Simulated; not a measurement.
Computed with an electronic-structure code on PBE0-D4/def2-TZVP structures; ΔE is electronic, products minus reactants. CBS: MP2 limit from def2 TZ/QZ plus the TZ coupled-cluster correction, frozen cores. This one scheme is used for every species. Functionals use def2-TZVPP. B3LYP here is the variant with VWN-RPA as its local correlation; programs differ in this. One conformer a species, not always the lowest.

`NBC1N[SiH2]1` + H–F → `NBF` + `C1N[SiH2]1`  (ligand exchange at a B–C bond)

CCSD(T)/CBS gives -112.8 kJ/mol.

Question: Another level gave -127.0 kJ/mol. Which?
A. B2PLYP/def2-TZVPP
B. B3LYP/def2-TZVPP
C. PBE0/def2-TZVPP
D. PBE0-D4/def2-TZVPP

Answer: A. B2PLYP -127.0, PBE0 -119.7, B3LYP -132.6, PBE0-D4 -114.3 kJ/mol.

Largest T1 diagnostic among the species: 0.013.

The D4 term adds +9.4 kJ/mol with B3LYP and +5.4 kJ/mol with PBE0; it sums over pairs of atoms, weighted by their polarisabilities, and B3LYP, whose exchange is more repulsive, gets the larger term. In def2-TZVPP, CCSD(T) changes the Hartree–Fock value by +30.7 kJ/mol (the triples alone add +4.5 kJ/mol) and MP2 changes it by +34.7 kJ/mol.

CCSD(T)/CBS has its own doubt, a few kJ/mol and more with outer-core shells, so smaller differences from it don't rank the levels.

Wall-clock times of runs on species here (2 to 12 atoms): PBE0-D4/def2-TZVPP single point (4 runs), 0.15 to 2.5 s each; CCSD(T)/def2-TZVPP single point (4 runs), 0.25 s to 2.2 min each. They ran on 2 to 4 threads of Arm Neoverse V1 or Arm Neoverse V2 (where recorded). Some hosts were shared with other jobs. The program was a development build.
